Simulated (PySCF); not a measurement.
# Structure from NMR data

Molecular formula: C5H6O2. Simulated spectra:

¹H NMR (600 MHz, computed): δ 7.51 (m, 1H), 6.62 (m, 1H), 6.53 (m, 1H), 4.91 (s, 2H), 0.80 (br s, 1H).

¹³C{¹H} NMR (computed): δ 161.4 (C), 146.9 (CH), 117.5 (CH), 114.7 (CH), 63.3 (CH2).

- structure optimised with GFN2-xTB
- shielding tensors at PBE0/pcSseg-1 (GIAO)
- run in PySCF 2.14.0 with density-fitted response routines
- fast rotation and ring inversion assumed for equivalent nuclei, no relativistic terms, one conformer, no solvent

δ = σ(ref) − σ, references computed at the same level: ¹H, ¹³C against TMS.

Problem. Propose a structure and justify it.

Solution. 
The formula gives 3 degrees of unsaturation (1 ring in the answer). 5 carbon signals for 5 carbons: no two carbons are equivalent. Carbon types of the structure: 1 × C, 3 × CH, 1 × CH2, leaving 1 H on heteroatoms. δC 161.4: substituted aromatic carbon next to the ring oxygen. δC 146.9: aromatic CH next to the ring oxygen. δC 117.5, 114.7: aromatic CH. δC 63.3: sp3 CH2 bonded to O, on an aromatic ring; the inductive effect lowers its shielding. δH 7.51: hydrogen on an aromatic CH next to the ring oxygen; ring-current deshielding. δH 4.91: hydrogen on an sp3 CH2 bonded to O, on an aromatic ring; its carbon carries O, an electronegative neighbour. δH 0.80: hydrogen on an alcohol oxygen; labile proton, position sensitive to the medium.

Structure: SMILES OCc1ccco1.

The shifts were computed for this structure.

Exchangeable OH/NH protons stand at their gas-phase positions; hydrogen bonding in a real sample shifts them, mostly to higher δ. Shifts are as computed. Against solution values, carbons near 30 ppm lie about +3 ppm off and those near 130 ppm about +5 ppm. Of 246 compounds with measured shifts, 49 miss one by over three times the rms of a fit or turn the order of signals round; such compounds aren't used in these exercises. No couplings were computed; multiplicities are counted from neighbouring protons, with m where these are inequivalent, close in shift, in a saturated or five-membered ring or joined by F or P, and br s for small geminal =CH2 splittings.

Timing: the PBE0/pcSseg-1 NMR shielding run behind this (13 atoms in its input) took 11 s (wall time) on one thread (processor not recorded).
